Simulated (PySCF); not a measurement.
PySCF job for bromo-dichloro-fluoromethane (CBrCl₂F), SMILES FC(Cl)(Cl)Br, ωB97X/def2-TZVP. Geometry optimised at PBE0-D3(BJ)/def2-SVP.

```python
import numpy as np
from pyscf import gto, scf, dft, lo
from pyscf.data import radii
from pyscf.prop.polarizability import rks as pol

mol = gto.M(
    atom='''
    F    -0.61161783   -1.60973390    0.00000000
    C    -0.46853994   -0.29189426    0.00000000
    Cl   -1.23015692    0.36390221    1.44874097
    Cl   -1.23015692    0.36390221   -1.44874097
    Br    1.43260386    0.11046558   -0.00000000
    ''',
    basis='def2-TZVP',
    charge=0,
    spin=0,
    symmetry=True,
    max_memory=1600,
    verbose=4,
)
mf = dft.RKS(mol, xc='wb97x').density_fit(auxbasis='def2-universal-jkfit')
mf.grids.level = 3
mf.conv_tol = 1e-10
mf.max_cycle = 100
mf.kernel()
mf.analyze()

# [left out here: the lines that compute and print the populations, bond orders and multipoles]
```

Output:

```
PySCF version 2.14.0

[INPUT] verbose = 4
[INPUT] num. atoms = 5
[INPUT] num. electrons = 84
[INPUT] charge = 0
[INPUT] spin (= nelec alpha-beta = 2S) = 0
[INPUT] symmetry True subgroup None
[INPUT] Mole.unit = angstrom
[INPUT] Symbol           X                Y                Z      unit          X                Y                Z       unit  Magmom
[INPUT]  1 F     -0.611617830000  -1.609733900000   0.000000000000 AA   -1.155790191601  -3.041956204428   0.000000000000 Bohr   0.0
[INPUT]  2 C     -0.468539940000  -0.291894260000   0.000000000000 AA   -0.885412165020  -0.551600208733   0.000000000000 Bohr   0.0
[INPUT]  3 Cl    -1.230156920000   0.363902210000   1.448740970000 AA   -2.324659669038   0.687675513024   2.737723658737 Bohr   0.0
[INPUT]  4 Cl    -1.230156920000   0.363902210000  -1.448740970000 AA   -2.324659669038   0.687675513024  -2.737723658737 Bohr   0.0
[INPUT]  5 Br     1.432603860000   0.110465580000   0.000000000000 AA    2.707228940395   0.208749692391   0.000000000000 Bohr   0.0

nuclear repulsion = 526.277634952636
point group symmetry = Cs
symmetry origin: [-6.52405452e-09 -4.94928272e-09  0.00000000e+00]
symmetry axis x: [ 1.00000000e+00 -6.46570703e-10  3.21423234e-17]
symmetry axis y: [-6.46570703e-10 -1.00000000e+00  1.27864059e-17]
symmetry axis z: [0.00000000e+00 1.27863956e-17 1.00000000e+00]
num. orbitals of irrep A' = 111
num. orbitals of irrep A" = 73
number of shells = 64
number of NR pGTOs = 321
number of NR cGTOs = 184
basis = def2-TZVP
ecp = {}


[settings echo left out]
init E= -3632.16280026454
HOMO (A") = -0.35840289331319  LUMO (A') = -0.0357194721451251  gap/eV = 8.78066
cycle= 1 E= -3632.33447103633  delta_E= -0.172  |g|= 0.997  |ddm|=    2
HOMO (A") = -0.434839155050224  LUMO (A') = -0.114606553520453  gap/eV = 8.71397
cycle= 2 E= -3632.1960628331  delta_E= 0.138  |g|=  1.4  |ddm|= 1.21
HOMO (A") = -0.407768945379157  LUMO (A') = 0.0088555558068677  gap/eV = 11.33693
[...]
MO #119 (A' #73), energy= 2.16924582889461 occ= 0
MO #120 (A" #47), energy= 2.17240272530641 occ= 0
MO #121 (A" #48), energy= 2.18201739064596 occ= 0
MO #122 (A' #74), energy= 2.18420901999459 occ= 0
MO #123 (A" #49), energy= 2.24371750560912 occ= 0
MO #124 (A" #50), energy= 2.27244460448077 occ= 0
MO #125 (A' #75), energy= 2.30240746652159 occ= 0
MO #126 (A" #51), energy= 2.30406614890668 occ= 0
MO #127 (A' #76), energy= 2.32062876272549 occ= 0
MO #128 (A" #52), energy= 2.33392047118381 occ= 0
MO #129 (A' #77), energy= 2.34451097984134 occ= 0
MO #130 (A" #53), energy= 2.3474739673753 occ= 0
MO #131 (A' #78), energy= 2.35776492076326 occ= 0
MO #132 (A" #54), energy= 2.47155820207169 occ= 0
MO #133 (A' #79), energy= 2.4818464475341 occ= 0
MO #134 (A' #80), energy= 2.53901212855856 occ= 0
MO #135 (A' #81), energy= 2.60406290729514 occ= 0
MO #136 (A" #55), energy= 2.72313787011145 occ= 0
MO #137 (A' #82), energy= 2.80583079075529 occ= 0
MO #138 (A' #83), energy= 2.87708453380082 occ= 0
MO #139 (A" #56), energy= 3.07096278795214 occ= 0
MO #140 (A' #84), energy= 3.0984903217175 occ= 0
MO #141 (A" #57), energy= 3.23940015891962 occ= 0
MO #142 (A' #85), energy= 3.26041652054667 occ= 0
MO #143 (A' #86), energy= 3.28781673763509 occ= 0
MO #144 (A' #87), energy= 3.40808925909145 occ= 0
MO #145 (A" #58), energy= 3.45121749976614 occ= 0
MO #146 (A' #88), energy= 3.4946955231317 occ= 0
MO #147 (A" #59), energy= 3.59251882812289 occ= 0
MO #148 (A" #60), energy= 3.63656687832435 occ= 0
MO #149 (A' #89), energy= 3.67060728261608 occ= 0
MO #150 (A' #90), energy= 3.69703189989587 occ= 0
MO #151 (A' #91), energy= 3.89432770855812 occ= 0
MO #152 (A" #61), energy= 3.92575089605131 occ= 0
MO #153 (A' #92), energy= 3.96809829137874 occ= 0
MO #154 (A" #62), energy= 4.04261665769467 occ= 0
MO #155 (A' #93), energy= 4.1107925109247 occ= 0
MO #156 (A" #63), energy= 4.1457297266592 occ= 0
MO #157 (A' #94), energy= 4.21481800091183 occ= 0
MO #158 (A' #95), energy= 4.29691535862798 occ= 0
MO #159 (A" #64), energy= 4.31341853068352 occ= 0
MO #160 (A' #96), energy= 4.62290390090114 occ= 0
MO #161 (A' #97), energy= 5.23281598314654 occ= 0
MO #162 (A" #65), energy= 6.9188757200837 occ= 0
MO #163 (A' #98), energy= 6.91913904277446 occ= 0
MO #164 (A' #99), energy= 7.02507884539767 occ= 0
MO #165 (A" #66), energy= 7.02892163762568 occ= 0
MO #166 (A' #100), energy= 7.2806127095584 occ= 0
MO #167 (A" #67), energy= 7.29425659241407 occ= 0
MO #168 (A' #101), energy= 7.36661423116364 occ= 0
MO #169 (A' #102), energy= 7.60448722286636 occ= 0
MO #170 (A" #68), energy= 8.39726891423213 occ= 0
MO #171 (A' #103), energy= 8.41333063149146 occ= 0
MO #172 (A" #69), energy= 8.86650882708463 occ= 0
MO #173 (A' #104), energy= 8.86667208043743 occ= 0
MO #174 (A' #105), energy= 9.01487825317489 occ= 0
MO #175 (A" #70), energy= 10.7937511800166 occ= 0
MO #176 (A' #106), energy= 10.8039513833775 occ= 0
MO #177 (A" #71), energy= 10.8368370905618 occ= 0
MO #178 (A' #107), energy= 10.8461181317798 occ= 0
MO #179 (A" #72), energy= 11.3099218619092 occ= 0
MO #180 (A' #108), energy= 11.3429854732654 occ= 0
MO #181 (A' #109), energy= 22.0142475688369 occ= 0
MO #182 (A" #73), energy= 25.2322597630298 occ= 0
MO #183 (A' #110), energy= 25.2744453914992 occ= 0
MO #184 (A' #111), energy= 57.0860168498762 occ= 0
 ** Mulliken pop on meta-lowdin orthogonal AOs  **
 ** Mulliken pop  **
pop of  0 F 1s            1.99997
pop of  0 F 2s            1.83038
pop of  0 F 3s            0.00511
pop of  0 F 4s            0.00061
pop of  0 F 5s            0.00005
pop of  0 F 2px           1.92568
pop of  0 F 2py           1.51804
pop of  0 F 2pz           1.93257
pop of  0 F 3px           0.00351
pop of  0 F 3py           0.00183
pop of  0 F 3pz           0.00372
pop of  0 F 4px           0.00020
pop of  0 F 4py           0.00043
pop of  0 F 4pz           0.00019
pop of  0 F 3dxy          0.00188
pop of  0 F 3dyz          0.00175
pop of  0 F 3dz^2         0.00142
pop of  0 F 3dxz          0.00008
pop of  0 F 3dx2-y2       0.00399
pop of  0 F 4dxy          0.00022
pop of  0 F 4dyz          0.00021
pop of  0 F 4dz^2         0.00017
pop of  0 F 4dxz          0.00002
pop of  0 F 4dx2-y2       0.00046
pop of  0 F 4f-3          0.00017
pop of  0 F 4f-2          0.00001
pop of  0 F 4f-1          0.00011
pop of  0 F 4f+0          0.00004
pop of  0 F 4f+1          0.00001
pop of  0 F 4f+2          0.00006
pop of  0 F 4f+3          0.00010
pop of  1 C 1s            1.99994
pop of  1 C 2s            1.03719
pop of  1 C 3s            0.00818
pop of  1 C 4s            0.00271
pop of  1 C 5s            0.00021
pop of  1 C 2px           0.93916
pop of  1 C 2py           0.74690
pop of  1 C 2pz           0.91132
pop of  1 C 3px           0.00447
pop of  1 C 3py           0.00959
pop of  1 C 3pz           0.00597
pop of  1 C 4px           0.00242
pop of  1 C 4py           0.00121
pop of  1 C 4pz           0.00162
pop of  1 C 3dxy          0.00747
pop of  1 C 3dyz          0.00787
pop of  1 C 3dz^2         0.00626
pop of  1 C 3dxz          0.00622
pop of  1 C 3dx2-y2       0.00613
pop of  1 C 4dxy          0.00022
pop of  1 C 4dyz          0.00016
pop of  1 C 4dz^2         0.00017
pop of  1 C 4dxz          0.00007
pop of  1 C 4dx2-y2       0.00044
pop of  1 C 4f-3          0.00064
pop of  1 C 4f-2          0.00011
pop of  1 C 4f-1          0.00081
pop of  1 C 4f+0          0.00032
pop of  1 C 4f+1          0.00099
pop of  1 C 4f+2          0.00036
pop of  1 C 4f+3          0.00057
pop of  2 Cl 1s           1.99999
pop of  2 Cl 2s           1.99973
pop of  2 Cl 3s           1.87663
pop of  2 Cl 4s           0.00325
pop of  2 Cl 5s           0.00019
pop of  2 Cl 2px          1.99993
pop of  2 Cl 2py          1.99993
pop of  2 Cl 2pz          1.99991
pop of  2 Cl 3px          1.81224
pop of  2 Cl 3py          1.85948
pop of  2 Cl 3pz          1.44312
pop of  2 Cl 4px          0.00292
pop of  2 Cl 4py          0.00295
pop of  2 Cl 4pz          0.00480
pop of  2 Cl 5px          0.00016
pop of  2 Cl 5py          0.00012
pop of  2 Cl 5pz          0.00033
pop of  2 Cl 6px          0.00011
pop of  2 Cl 6py          0.00012
pop of  2 Cl 6pz          0.00011
pop of  2 Cl 3dxy         0.00156
pop of  2 Cl 3dyz         0.00443
pop of  2 Cl 3dz^2        0.00490
pop of  2 Cl 3dxz         0.00540
pop of  2 Cl 3dx2-y2      0.00110
pop of  2 Cl 4dxy         0.00013
pop of  2 Cl 4dyz         0.00025
pop of  2 Cl 4dz^2        0.00033
pop of  2 Cl 4dxz         0.00017
pop of  2 Cl 4dx2-y2      0.00017
pop of  2 Cl 4f-3         0.00005
pop of  2 Cl 4f-2         0.00031
pop of  2 Cl 4f-1         0.00034
pop of  2 Cl 4f+0         0.00029
pop of  2 Cl 4f+1         0.00039
pop of  2 Cl 4f+2         0.00021
pop of  2 Cl 4f+3         0.00006
pop of  3 Cl 1s           1.99999
pop of  3 Cl 2s           1.99973
pop of  3 Cl 3s           1.87663
pop of  3 Cl 4s           0.00325
pop of  3 Cl 5s           0.00019
pop of  3 Cl 2px          1.99993
pop of  3 Cl 2py          1.99993
pop of  3 Cl 2pz          1.99991
pop of  3 Cl 3px          1.81224
pop of  3 Cl 3py          1.85948
pop of  3 Cl 3pz          1.44312
pop of  3 Cl 4px          0.00292
pop of  3 Cl 4py          0.00295
pop of  3 Cl 4pz          0.00480
pop of  3 Cl 5px          0.00016
pop of  3 Cl 5py          0.00012
pop of  3 Cl 5pz          0.00033
pop of  3 Cl 6px          0.00011
pop of  3 Cl 6py          0.00012
pop of  3 Cl 6pz          0.00011
pop of  3 Cl 3dxy         0.00156
pop of  3 Cl 3dyz         0.00443
pop of  3 Cl 3dz^2        0.00490
pop of  3 Cl 3dxz         0.00540
pop of  3 Cl 3dx2-y2      0.00110
pop of  3 Cl 4dxy         0.00013
pop of  3 Cl 4dyz         0.00025
pop of  3 Cl 4dz^2        0.00033
pop of  3 Cl 4dxz         0.00017
pop of  3 Cl 4dx2-y2      0.00017
pop of  3 Cl 4f-3         0.00005
pop of  3 Cl 4f-2         0.00031
pop of  3 Cl 4f-1         0.00034
pop of  3 Cl 4f+0         0.00029
pop of  3 Cl 4f+1         0.00039
pop of  3 Cl 4f+2         0.00021
pop of  3 Cl 4f+3         0.00006
pop of  4 Br 1s           1.99997
pop of  4 Br 2s           1.99929
pop of  4 Br 3s           1.99775
pop of  4 Br 4s           1.92664
pop of  4 Br 5s           0.00284
pop of  4 Br 6s           0.00181
pop of  4 Br 2px          1.99998
pop of  4 Br 2py          1.99998
pop of  4 Br 2pz          1.99998
pop of  4 Br 3px          1.99962
pop of  4 Br 3py          1.99980
pop of  4 Br 3pz          1.99980
pop of  4 Br 4px          1.14560
pop of  4 Br 4py          1.93571
pop of  4 Br 4pz          1.97146
pop of  4 Br 5px          0.00494
pop of  4 Br 5py          0.00182
pop of  4 Br 5pz          0.00194
pop of  4 Br 6px          0.00037
pop of  4 Br 6py          0.00016
pop of  4 Br 6pz          0.00016
pop of  4 Br 3dxy         1.99991
pop of  4 Br 3dyz         1.99994
pop of  4 Br 3dz^2        1.99993
pop of  4 Br 3dxz         1.99992
pop of  4 Br 3dx2-y2      1.99991
pop of  4 Br 4dxy         0.00241
pop of  4 Br 4dyz         0.00029
pop of  4 Br 4dz^2        0.00212
pop of  4 Br 4dxz         0.00158
pop of  4 Br 4dx2-y2      0.00578
pop of  4 Br 5dxy         0.00065
pop of  4 Br 5dyz         0.00006
pop of  4 Br 5dz^2        0.00006
pop of  4 Br 5dxz         0.00061
pop of  4 Br 5dx2-y2      0.00019
pop of  4 Br 6dxy         0.00004
pop of  4 Br 6dyz         0.00001
pop of  4 Br 6dz^2        0.00002
pop of  4 Br 6dxz         0.00002
pop of  4 Br 6dx2-y2      0.00005
pop of  4 Br 4f-3         0.00050
pop of  4 Br 4f-2         0.00008
pop of  4 Br 4f-1         0.00004
pop of  4 Br 4f+0         0.00016
pop of  4 Br 4f+1         0.00037
pop of  4 Br 4f+2         0.00024
pop of  4 Br 4f+3         0.00058
 [note: PySCF takes these on meta-Lowdin orbitals]
 ** Mulliken atomic charges  **
charge of    0F =     -0.23296
charge of    1C =      0.29031
charge of    2Cl =     -0.02612
charge of    3Cl =     -0.02612
charge of    4Br =     -0.00511
Dipole moment(X, Y, Z, Debye):  0.08586,  0.34329, -0.00000
Mulliken charges [-0.1115  0.1209 -0.0108 -0.0108  0.0123] spin [0. 0. 0. 0. 0.]
lowdin charges [ 0.2017 -1.243   0.3705  0.3705  0.3003] spin [0. 0. 0. 0. 0.]
meta_lowdin charges [-0.233   0.2903 -0.0261 -0.0261 -0.0051] spin [0. 0. 0. 0. 0.]
IAO charges [-0.2474  0.2386 -0.0099 -0.0099  0.0285] spin [0. 0. 0. 0. 0.]
bond order F1-C2: Mayer 1.133, Wiberg (Lowdin) 1.851
bond order C2-Cl3: Mayer 1.191, Wiberg (Lowdin) 1.710
bond order C2-Cl4: Mayer 1.191, Wiberg (Lowdin) 1.710
bond order Cl3-Cl4: Mayer 0.024, Wiberg (Lowdin) 0.111
bond order F1-Br5: Mayer 0.018, Wiberg (Lowdin) 0.104
bond order C2-Br5: Mayer 1.141, Wiberg (Lowdin) 1.589
bond order Cl3-Br5: Mayer 0.029, Wiberg (Lowdin) 0.127
bond order Cl4-Br5: Mayer 0.029, Wiberg (Lowdin) 0.127
dipole / D [ 0.0859  0.3433 -0.    ] traceless quadrupole (Buckingham) / D A [[ 1.6618 -0.3335  0.    ]
 [-0.3335 -2.3012  0.    ]
 [ 0.      0.      0.6394]]
ESP charges [ 0.1392 -0.568   0.147   0.147   0.1347]
Isotropic polarizability 55.330235304
Polarizability anisotropy 18.9030589178
```

The calculation finished and met its thresholds.
